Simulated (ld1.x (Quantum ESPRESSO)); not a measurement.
**Configuration tests for V (Z = 23) (ultrasoft)**

```json
{
  "Element": "vanadium (V)",
  "Generator": "ld1.x (Quantum ESPRESSO) 7.5",
  "Type": "ultrasoft",
  "Functional": "LDA (PZ)",
  "Relativity": "scalar-relativistic",
  "Frozen core": "[Ar]",
  "Valence charge": "5",
  "Reference configuration": "3d3 4s2 4p0",
  "Partial waves": "4s (bound): rcut 2.70, rcutus 3.15 bohr; 4s channel at 1.3 Ry: rcut 2.70, rcutus 3.15 bohr; 4p (bound, empty): rcut 2.10, rcutus 2.75 bohr; 4p channel at 0.3 Ry: rcut 2.10, rcutus 2.75 bohr; 3d (bound): rcut 2.05, rcutus 2.60 bohr; 3d channel at 0.85 Ry: rcut 2.05, rcutus 2.60 bohr",
  "Local potential": "all-electron potential smoothed inside 2.40 bohr (lloc = -1)",
  "Core correction": "none",
  "Augmentation charge": "built from norm-conserving waves at rcut, not smoothed further"
}
```

Energies are relative to the spin-unpolarised reference configuration 3d3 4s2 4p0; without spin polarisation the order of configurations can differ from experiment. Not all tests gave a result: test run stopped at test 8 of 9 (negative rho). The frozen-core shift is the all-electron ΔE with the core orbitals held at their reference shape minus the fully relaxed ΔE.

```json
{"valence configuration": "3d3 4s1 4p0", "charge": "+1", "ΔE all-electron (eV)": "7.941", "error AE − PS (meV)": "+25", "frozen-core shift (meV)": "+1.8"}
{"valence configuration": "3d3 4s0 4p0", "charge": "+2", "ΔE all-electron (eV)": "22.486", "error AE − PS (meV)": "-8.4", "frozen-core shift (meV)": "+12"}
{"valence configuration": "3d2 4s0 4p0", "charge": "+3", "ΔE all-electron (eV)": "51.645", "error AE − PS (meV)": "-736", "frozen-core shift (meV)": "+541"}
{"valence configuration": "3d3 4s1.5 4p0", "charge": "+0.5", "ΔE all-electron (eV)": "3.180", "error AE − PS (meV)": "+6.3", "frozen-core shift (meV)": "+0.5"}
{"valence configuration": "3d3 4s0 4p1", "charge": "+1", "ΔE all-electron (eV)": "12.118", "error AE − PS (meV)": "+0.1", "frozen-core shift (meV)": "+4.1"}
{"valence configuration": "3d3.5 4s1.5 4p0", "charge": "0", "ΔE all-electron (eV)": "0.028", "error AE − PS (meV)": "-119", "frozen-core shift (meV)": "+28"}
{"valence configuration": "3d4 4s0 4p0", "charge": "+1", "ΔE all-electron (eV)": "7.379", "error AE − PS (meV)": "-395", "frozen-core shift (meV)": "+127"}
```

Levels in the configuration 3d3 4s0 4p0:

```json
{"level": "3d", "all-electron (eV)": "-21.585", "pseudo (eV)": "-21.971"}
```

A Bessel basis up to 400 Ry misses an occupied level by 0.19 Ry, so cutoffs and ghosts were not judged.

The calculation behind this took 3.2 s (wall time) on one thread (processor not recorded).
